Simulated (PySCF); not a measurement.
Vibration and rotation of AtI

PBE0 constants of AtI, ¹Σ⁺ (singlet), closed shell (At cc-pVTZ-PP with ECP60, I cc-pVTZ-PP with ECP28; scalar-relativistic core potentials (PySCF 2.14); masses 209.9871 and 126.9045 u):

* ωe: 196.2 cm⁻¹
* ωexe: 0.351 cm⁻¹
* Be: 0.028141 cm⁻¹
* αe: 6.32e-05 cm⁻¹
* D (centrifugal): 2.32e-09 cm⁻¹
* De to At + I: 1.92 eV

Task: Give the band origin of the fundamental and the first lines of its P and R branches.

Result: ν0 = ωe − 2ωexe = 195.5 cm⁻¹, B0 = 0.028109, B1 = 0.028046 cm⁻¹.

```csv
J″,P(J″) − ν0,R(J″) − ν0
0,,0.056
1,-0.056,0.112
2,-0.113,0.168
3,-0.169,0.224
4,-0.226,0.279
5,-0.282,0.335
6,-0.339,0.390
```

Task: Near which J would the R branch turn back, without centrifugal distortion?

Result: At J ≈ (B0 + B1)/(2(B0 − B1)) − 1 ≈ 440.

Spin–orbit coupling is left out, which matters for elements this heavy, above all for dissociation energies.
